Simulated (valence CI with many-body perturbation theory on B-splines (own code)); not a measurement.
**Sg LXXIV: fill in the table**

Calculated by valence CI with perturbative core correlation (CI+MBPT): five valence electrons over a frozen Dirac-Fock core [Ar] 3d10, radial functions for each j: 11 s, 11 p, 10 d, 8 f, 5 g, 2 h, with the one-electron correlation potential Σ1, the two-electron term Σ2, the three-electron term Σ3, Breit, model QED; selected CI, second order for the rest, scaled by the run's own slope (own B-spline code, finite nucleus).

The last digits are not significant, and no measured levels were compared; by estimate large intervals hold to a few tenths of a per cent, small ones and those within an open d or f shell to about a per cent. Among the levels kept, up to 2200 cm⁻¹ of a level comes from second order outside the variational space, and about a tenth of that is noise between levels of different J, which matters for small intervals.

| Level | E (eV) |
| --- | --- |
| (4s^2 4p1/2^2 4p3/2) J=3/2 | 0.00 |
| (4s^2 4p1/2^2 4d3/2) J=3/2 | ? |
| (4s^2 4p1/2^2 4d5/2) J=5/2 | ? |
| (4s^2 4p1/2 4p3/2^2) J=3/2 | 675.25 |
| (4s^2 4p1/2 4p3/2^2) J=5/2 | 682.80 |
| (4s^2 4p1/2 4p3/2^2) J=1/2 | 695.20 |
| (4s^2 4p1/2^2 4f5/2) J=5/2 | ? |
| (4s^2 4p1/2^2 4f7/2) J=7/2 | 756.87 |
| (4s 4p1/2^2 4p3/2^2) J=5/2 | 870.07 |
| (4s 4p1/2^2 4p3/2^2) J=1/2 | 895.60 |
| (4s 4p1/2^2 4p3/2^2) J=3/2 | 897.23 |
| (4s^2 4p1/2 4p3/2 4d3/2) J=5/2 [a] | 947.53 |
| (4s^2 4p1/2 4p3/2 4d3/2) J=3/2 [a] | ? |
| (4s^2 4p1/2 4p3/2 4d3/2) J=1/2 [a] | 949.31 |
| (4s^2 4p1/2 4p3/2 4d3/2) J=7/2 | ? |
| (4s^2 4p1/2 4p3/2 4d3/2) J=5/2 [b] | 981.63 |
| (4s^2 4p1/2 4p3/2 4d3/2) J=3/2 [b] | 985.90 |
| (4s^2 4p1/2 4p3/2 4d3/2) J=1/2 [b] | ? |
| (4s^2 4p1/2 4p3/2 4d5/2) J=7/2 [a] | 1076.71 |
| (4s^2 4p1/2 4p3/2 4d5/2) J=9/2 | 1086.46 |

Levels are named by their leading jj configuration (3d3/2^4 stands for four electrons in 3d with j = 3/2), which in mixed levels can hold well under half, so a name can repeat and another be missing. Letters in brackets count levels of one name in rising energy.

Q: The levels stand in rising order. What does the calculation give for the missing energies?

A: (4s^2 4p1/2^2 4d3/2) J=3/2 274.55; (4s^2 4p1/2^2 4d5/2) J=5/2 416.86; (4s^2 4p1/2^2 4f5/2) J=5/2 712.57; (4s^2 4p1/2 4p3/2 4d3/2) J=3/2 [a] 949.28; (4s^2 4p1/2 4p3/2 4d3/2) J=7/2 956.68; (4s^2 4p1/2 4p3/2 4d3/2) J=1/2 [b] 986.99.

Cost: the calculation behind this took 5.1 min (wall time) on one thread of Arm Neoverse V1. The host was shared with other jobs.
